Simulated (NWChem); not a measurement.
AlNH₅O₂F; SMILES of its parts N.[OH][Al]([OH])[F]

```xyz
10

Al     0.0998     0.0180    -0.2473
F      1.7413     0.2608     0.1171
O     -0.7363     1.3971    -0.8966
H     -0.2275     2.1172    -1.2983
O     -0.4001    -1.5867    -0.6916
H     -0.2497    -1.9254    -1.5862
N     -0.7260    -0.1068     1.5914
H     -1.4405     0.6236     1.7126
H     -0.0346    -0.0209     2.3481
H     -1.1760    -1.0314     1.6548
```
Atoms are numbered in this order, from 1.

Program: NWChem. Pople sets run with spherical d functions. Structure relaxed at the PBE-D3(BJ)/def2-SVP level.

```json
[
 {"atom": "Al1", "ESP charge (e)": "1.371", "Mulliken charge (e)": "1.46"},
 {"atom": "F2", "ESP charge (e)": "-0.586", "Mulliken charge (e)": "-0.62"},
 {"atom": "O3", "ESP charge (e)": "-0.971", "Mulliken charge (e)": "-0.97"},
 {"atom": "H4", "ESP charge (e)": "0.427", "Mulliken charge (e)": "0.46"},
 {"atom": "O5", "ESP charge (e)": "-0.971", "Mulliken charge (e)": "-0.98"},
 {"atom": "H6", "ESP charge (e)": "0.433", "Mulliken charge (e)": "0.45"},
 {"atom": "N7", "ESP charge (e)": "-0.608", "Mulliken charge (e)": "-1.10"},
 {"atom": "H8", "ESP charge (e)": "0.299", "Mulliken charge (e)": "0.43"},
 {"atom": "H9", "ESP charge (e)": "0.284", "Mulliken charge (e)": "0.43"},
 {"atom": "H10", "ESP charge (e)": "0.323", "Mulliken charge (e)": "0.44"}
]
```

Question: Find the dipole moment that each set of point charges gives, and compare with the Hartree-Fock/6-31G* density's own.

Answer: 
1. μ = Σ q r × 4.8032 D/(e Å). ESP charges give (-1.75, 0.19, 3.07) D, of length 3.54 D.
2. Mulliken charges give (-1.91, 0.45, 2.53) D, of length 3.2 D.
3. The density's dipole is 3.45 D: the ESP set is off by 0.09 D in length and the Mulliken set by 0.2 D. ESP charges are fitted to the potential outside the molecule; Mulliken charges are a partition of the basis functions.
